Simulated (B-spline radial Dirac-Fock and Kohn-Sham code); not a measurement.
**Auger decay of the 4s hole in Th³⁺**

System: thorium as Th³⁺, configuration 1s2 2s2 2p6 3s2 3p6 3d10 4s2 4p6 4d10 4f14 5s2 5p6 5d10 5f1 6s2 6p6.

Calculated with a B-spline atomic structure program, using independent-particle rates on relativistic LDA orbitals of the hole state (multipoles up to L = 3, Coulomb Auger matrix elements, transition energies from Dirac-Fock). Kinetic energies are configuration averages from the vacuum level; the two-hole energies are estimated from single-hole states.

| transition | kinetic energy (eV) | width (meV) | share (%) |
| --- | --- | --- | --- |
| N1-N3O1 | 10.82 | 833 | 5.9 |
| N1-N2O4 | 14.77 | 1330 | 9.4 |
| N1-N2O5 | 21.76 | 2100 | 14.8 |
| N1-N3O2 | 73.87 | 1020 | 7.2 |
| N1-N2P3 | 100.1 | 227 | 1.6 |
| N1-N3O3 | 122.2 | 955 | 6.7 |
| N1-N3O4 | 218.4 | 833 | 5.9 |
| N1-N3O5 | 225.8 | 1040 | 7.3 |
| N1-N4O1 | 265.4 | 324 | 2.3 |
| N1-N5O1 | 303.2 | 453 | 3.2 |
| N1-N6N7 | 589.2 | 318 | 2.2 |
| N1-N7N7 | 599.5 | 277 | 1.9 |
| N1-N6O1 | 639.5 | 381 | 2.7 |
| N1-N7O1 | 648.8 | 494 | 3.5 |
| N1-N6O3 | 750.7 | 232 | 1.6 |
| N1-N7O3 | 760.0 | 242 | 1.7 |

Coster-Kronig rates are the weakest part of this model and often come out 1.5 to 2.5 times too large. The listed channels hold 78 % of the non-radiative rate. Summed by principal shells, of 14.2 eV in all: NNO 79.3 %, NNP 10.0 %, NNN 8.0 %, NOO 2.3 %, NOP 0.5 %.
